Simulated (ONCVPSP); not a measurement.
## PBE ONCV dataset for Po, scalar-relativistic all-electron reference.

Input for ONCVPSP 4.0.1:

```
# ATOM AND REFERENCE CONFIGURATION
# atsym  z   nc   nv     iexc    psfile
  Po 84.00   11    4        4      upf
#
#   n    l    f
    1    0    2.00
    2    0    2.00
    2    1    6.00
    3    0    2.00
    3    1    6.00
    3    2   10.00
    4    0    2.00
    4    1    6.00
    4    2   10.00
    4    3   14.00
    5    0    2.00
    5    1    6.00
    5    2   10.00
    6    0    1.00
    6    1    5.00
#
# PSEUDOPOTENTIAL AND OPTIMIZATION
# lmax
    2
#
#   l,   rc,      ep,       ncon, nbas, qcut
    0    1.65    0.00    4    8    3.50
    1    1.25    0.00    4    7    9.60
    2    1.35    0.00    4    9   12.40
#
# LOCAL POTENTIAL
# lloc, lpopt,  rc(5),   dvloc0
    4    5    1.20    0.00
#
# VANDERBILT-KLEINMAN-BYLANDER PROJECTORs
# l, nproj, debl
    0    2    1.70
    1    2    3.20
    2    2    2.60
#
# MODEL CORE CHARGE
# icmod, fcfact, rcfact
    3    5.00    1.50
#
# LOG DERIVATIVE ANALYSIS
# epsh1, epsh2, depsh
   -5.00    5.00    0.04
#
# OUTPUT GRID
# rlmax, drl
    6.00    0.01
#
# TEST CONFIGURATIONS
# ncnf
    4
# nvcnf
#   n    l    f
    4
    5    1    6.00
    5    2   10.00
    6    0    2.00
    6    1    4.00
#
    4
    5    1    6.00
    5    2   10.00
    6    0    2.00
    6    1    3.00
#
    4
    5    1    6.00
    5    2   10.00
    6    0    2.00
    6    1    2.00
#
    4
    5    1    6.00
    5    2   10.00
    6    0    1.00
    6    1    4.00
#
```

Command:

```bash
oncvpsp.x < Po.dat > Po.out
```

Resulting log (shortened: citation, most of the input echo, consistency checks and plot data are left out):

```
ONCVPSP  (Optimized Norm-Conservinng Vanderbilt PSeudopotential)
scalar-relativistic version 4.0.1

#   n    l    f        energy (Ha)
    1    0    2.00    -3.4284296E+03
    2    0    2.00    -6.1881047E+02
    2    1    6.00    -5.2767958E+02
    3    0    2.00    -1.5023414E+02
    3    1    6.00    -1.2429947E+02
    3    2   10.00    -9.8703783E+01
    4    0    2.00    -3.4989987E+01
    4    1    6.00    -2.6497341E+01
    4    2   10.00    -1.6929045E+01
    4    3   14.00    -6.4260973E+00
    5    0    2.00    -6.3805529E+00
    5    1    6.00    -3.9646563E+00
    5    2   10.00    -1.2789208E+00
    6    0    1.00    -6.5728793E-01
    6    1    5.00    -2.3019391E-01

Reference configufation results
  iterations    22
  all-electron total energy (Ha)   -2.21922938D+04

Begin loop to  construct optimized pseudo wave functions
and semi-local pseudopoentials for all angular momenta

   Wellstate for l =  0  n =  7
     eigenvalue =   1.0427
     asymptotic potential =   1.5427
     half-point radius =  3.0455

Calculating optimized projector #   1

 for l=   0

    Fraction of norm inside rc  0.297060
    Optimizing pswf for qcut=   3.51 a_B^-1,  ecut=   6.15 Ha
    Residual kinetic energy error=  4.99D-03 Ha

    Energy error per electron        Cutoff
         Ha          eV             Ha
         0.01000     0.27211        5.45
         0.00100     0.02721       12.65
         0.00010     0.00272       39.65
         0.00001     0.00027       67.10

Calculating optimized projector #   2

 for l=   0

    Fraction of norm inside rc  0.157252
    Optimizing pswf for qcut=   3.51 a_B^-1,  ecut=   6.15 Ha
    Residual kinetic energy error=  2.37D-02 Ha

    Energy error per electron        Cutoff
         Ha          eV             Ha
         0.01000     0.27211       12.64
         0.00100     0.02721       72.67
         0.00010     0.00272       87.29
         0.00001     0.00027      112.12

Calculating optimized projector #   1

 for l=   1

    Fraction of norm inside rc  0.864855
    Optimizing pswf for qcut=   9.59 a_B^-1,  ecut=  46.03 Ha
    Residual kinetic energy error=  1.12D-04 Ha

    Energy error per electron        Cutoff
         Ha          eV             Ha
         0.01000     0.27211       30.04
         0.00100     0.02721       39.02
         0.00010     0.00272       47.94
         0.00001     0.00027       96.33

Calculating optimized projector #   2

 for l=   1

    Fraction of norm inside rc  0.042188
    Optimizing pswf for qcut=   9.59 a_B^-1,  ecut=  46.03 Ha
    Residual kinetic energy error=  5.78D-05 Ha

    Energy error per electron        Cutoff
         Ha          eV             Ha
         0.01000     0.27211       14.40
         0.00100     0.02721       35.43
         0.00010     0.00272       44.08
         0.00001     0.00027       71.35

   Wellstate for l =  2  n =  7
     eigenvalue =   1.3211
     asymptotic potential =   1.8211
     half-point radius =  4.3889

Calculating optimized projector #   1

 for l=   2

    Fraction of norm inside rc  0.710633
    Optimizing pswf for qcut=  12.40 a_B^-1,  ecut=  76.91 Ha
    Residual kinetic energy error=  1.68D-08 Ha

    Energy error per electron        Cutoff
         Ha          eV             Ha
         0.01000     0.27211       22.15
         0.00100     0.02721       27.91
         0.00010     0.00272       50.18
         0.00001     0.00027       59.81

Calculating optimized projector #   2

 for l=   2

    Fraction of norm inside rc  0.046934
    Optimizing pswf for qcut=  12.40 a_B^-1,  ecut=  76.91 Ha
    Residual kinetic energy error=  7.77D-09 Ha

    Energy error per electron        Cutoff
         Ha          eV             Ha
         0.01000     0.27211       18.92
         0.00100     0.02721       24.84
         0.00010     0.00272       41.95
         0.00001     0.00027       56.22

Construct Vanderbilt / Kleinmman-Bylander projectors

B matrix Hermiticity error, ll=   0
   1   2    2.0311E-04

  Orthonormal projector coefficients  1.7543E+01  3.4033E+00

B matrix Hermiticity error, ll=   1
   1   2    7.4012E-04

  Orthonormal projector coefficients  1.2311E+01  1.9084E+00

B matrix Hermiticity error, ll=   2
   1   2   -3.8602E-04

  Orthonormal projector coefficients  5.4802E+00  6.9018E-01

Model core correction analysis
  based on d2Exc/dn_idn_j

d2excae - all-electron derivatives

   -2.727034D-02   -2.083171D-02   -3.560099D-03   -1.571618D-03
   -2.083173D-02   -2.145262D-02   -8.844111D-03   -3.603176D-03
   -3.559961D-03   -8.843799D-03   -2.291085D-02   -1.684212D-02
   -1.571595D-03   -3.603048D-03   -1.684190D-02   -1.951852D-02

d2excps - pseudofunction derivatives with no core correction

   -3.679388D-02   -2.556931D-02   -4.160012D-03   -2.407274D-03
   -2.556955D-02   -2.411347D-02   -1.011855D-02   -3.981415D-03
   -4.159892D-03   -1.011823D-02   -2.306986D-02   -1.676834D-02
   -2.407313D-03   -3.981287D-03   -1.676814D-02   -1.961062D-02

rms 2nd derivative error    3.045136E-03

rmatch, rhocmatch    0.7270   28.6535

Teter function model core charge with specified parameters

d2excps - pseudofunction derivatives with core correction

   -2.378041D-02   -1.899896D-02   -3.912986D-03   -1.471366D-03
   -1.899894D-02   -2.020456D-02   -9.883264D-03   -3.596096D-03
   -3.912874D-03   -9.882972D-03   -2.294804D-02   -1.672310D-02
   -1.471339D-03   -3.595965D-03   -1.672289D-02   -1.950736D-02

rms 2nd derivative error    1.196718E-03

Pseudoatom total energy -189.710506

Diagnostic tests using Vanderbilt-Kleinman-Bylander pseudopotentials
  1 or more projectors used as specified by nproj input data

   l    rcore       rmatch      e in        delta e   norm test  slope test

   0   1.6598097   1.7102052  -0.6572879  -0.0000020   1.0000755   1.0000200
   0   1.6598097   1.7102052   1.0427121   0.0000129   1.0003116   1.0003116

   1   1.2530062   1.2910502  -3.9646563  -0.0000052   1.0002897   1.0003139
   1   1.2530062   1.2910502  -0.2301939   0.0000228   1.0001471   1.0001195

   2   1.3543377   1.3954583  -1.2789208  -0.0000038   1.0001997   1.0002360
   2   1.3543377   1.3954583   1.3210792   0.0000459   1.0005458   1.0005458

 Testing for bound ghosts
   n   l    E NL Schr. Eq   E Basis Diag.   E Cutoff

       0                       -4.851402     94.41  WARNING - GHOST(-)
   1   0       -0.657290       -0.653519     94.41

   2   1       -3.964662       -3.964656    142.51
   3   1       -0.230171       -0.068180    142.51

   3   2       -1.278925       -1.278527    241.84

 Testing for highly-localized positive-energy ghosts
       l    <radius>/rc     E Basis Diag.   E Cutoff

       0        0.898791        5.099578     94.41  WARNING - GHOST(+)

Test configuration 0

   n   l     f        eae           eps        diff
   1   0  2.0000-3428.42959694
   2   0  2.0000 -618.81046825
   2   1  6.0000 -527.67958182
   3   0  2.0000 -150.23413980
   3   1  6.0000 -124.29946859
   3   2 10.0000  -98.70378269
   4   0  2.0000  -34.98998746
   4   1  6.0000  -26.49734136
   4   2 10.0000  -16.92904454
   4   3 14.0000   -6.42609731
   5   0  2.0000   -6.38055289
   5   1  6.0000   -3.96465633   -3.96466151   -5.18D-06
   5   2 10.0000   -1.27892080   -1.27892463   -3.83D-06
   6   0  1.0000   -0.65728793   -0.65728990   -1.97D-06
   6   1  5.0000   -0.23019391   -0.23017115    2.28D-05

    Total energies and differences
      AE_ref= -2.21922938D+04  AE_tst= -2.21922938D+04  dif=  0.00D+00
      PS_ref= -1.89710506D+02  PS_tst= -1.89710506D+02  dif= -1.99D-13
      PSP excitation error=  1.99D-13

Test configuration 1

   n   l     f        eae           eps        diff
   1   0  2.0000-3428.36519398
   2   0  2.0000 -618.74723951
   2   1  6.0000 -527.61648548
   3   0  2.0000 -150.17037663
   3   1  6.0000 -124.23572545
   3   2 10.0000  -98.64011953
   4   0  2.0000  -34.92609120
   4   1  6.0000  -26.43351772
   4   2 10.0000  -16.86531935
   4   3 14.0000   -6.36240233
   5   0  2.0000   -6.31752685
   5   1  6.0000   -3.90233604   -3.90843036   -6.09D-03
   5   2 10.0000   -1.22114687   -1.22357212   -2.43D-03
   6   0  2.0000   -0.62152201   -0.62074368    7.78D-04
   6   1  4.0000   -0.20660707   -0.20666975   -6.27D-05

    Total energies and differences
      AE_ref= -2.21922938D+04  AE_tst= -2.21927148D+04  dif= -4.21D-01
      PS_ref= -1.89710506D+02  PS_tst= -1.90131171D+02  dif= -4.21D-01
      PSP excitation error= -3.38D-04

Test configuration 2

   n   l     f        eae           eps        diff
   1   0  2.0000-3428.68291415
   2   0  2.0000 -619.06399065
   2   1  6.0000 -527.93331510
   3   0  2.0000 -150.48677049
   3   1  6.0000 -124.55212578
   3   2 10.0000  -98.95649827
   4   0  2.0000  -35.24224456
   4   1  6.0000  -26.74964217
   4   2 10.0000  -17.18139820
   4   3 14.0000   -6.67842643
   5   0  2.0000   -6.63280312
   5   1  6.0000   -4.21747003   -4.22426218   -6.79D-03
   5   2 10.0000   -1.53497339   -1.53766919   -2.70D-03
   6   0  2.0000   -0.91808496   -0.91724242    8.43D-04
   6   1  3.0000   -0.47664706   -0.47680462   -1.58D-04

    Total energies and differences
      AE_ref= -2.21922938D+04  AE_tst= -2.21923763D+04  dif= -8.26D-02
      PS_ref= -1.89710506D+02  PS_tst= -1.89792453D+02  dif= -8.19D-02
      PSP excitation error= -6.06D-04

Test configuration 3

   n   l     f        eae           eps        diff
   1   0  2.0000-3429.04764892
   2   0  2.0000 -619.42686590
   2   1  6.0000 -528.29633280
   3   0  2.0000 -150.84893176
   3   1  6.0000 -124.91429706
   3   2 10.0000  -99.31863676
   4   0  2.0000  -35.60388971
   4   1  6.0000  -27.11122131
   4   2 10.0000  -17.54288140
   4   3 14.0000   -7.03979636
   5   0  2.0000   -6.99256266
   5   1  6.0000   -4.57681010   -4.58460194   -7.79D-03
   5   2 10.0000   -1.89159309   -1.89466119   -3.07D-03
   6   0  2.0000   -1.24831076   -1.24734740    9.63D-04
   6   1  2.0000   -0.77750585   -0.77780987   -3.04D-04

    Total energies and differences
      AE_ref= -2.21922938D+04  AE_tst= -2.21917517D+04  dif=  5.42D-01
      PS_ref= -1.89710506D+02  PS_tst= -1.89167345D+02  dif=  5.43D-01
      PSP excitation error= -1.14D-03

Test configuration 4

   n   l     f        eae           eps        diff
   1   0  2.0000-3428.74955557
   2   0  2.0000 -619.12943817
   2   1  6.0000 -527.99862271
   3   0  2.0000 -150.55276623
   3   1  6.0000 -124.61810015
   3   2 10.0000  -99.02239299
   4   0  2.0000  -35.30836671
   4   1  6.0000  -26.81568714
   4   2 10.0000  -17.24734007
   4   3 14.0000   -6.74433478
   5   0  2.0000   -6.69796792
   5   1  6.0000   -4.28187103   -4.28221161   -3.41D-04
   5   2 10.0000   -1.59468205   -1.59475116   -6.91D-05
   6   0  1.0000   -0.95603220   -0.95594507    8.71D-05
   6   1  4.0000   -0.50404333   -0.50402636    1.70D-05

    Total energies and differences
      AE_ref= -2.21922938D+04  AE_tst= -2.21919296D+04  dif=  3.64D-01
      PS_ref= -1.89710506D+02  PS_tst= -1.89346231D+02  dif=  3.64D-01
      PSP excitation error= -1.41D-04
```

Note: ghosts flagged at negative energy: s at -132.0 eV; GHOST(+) flagged for s at 138.8 eV. A true bound ghost makes a file unfit for plane-wave use.

The run took about 4 s on one core of a shared server CPU.
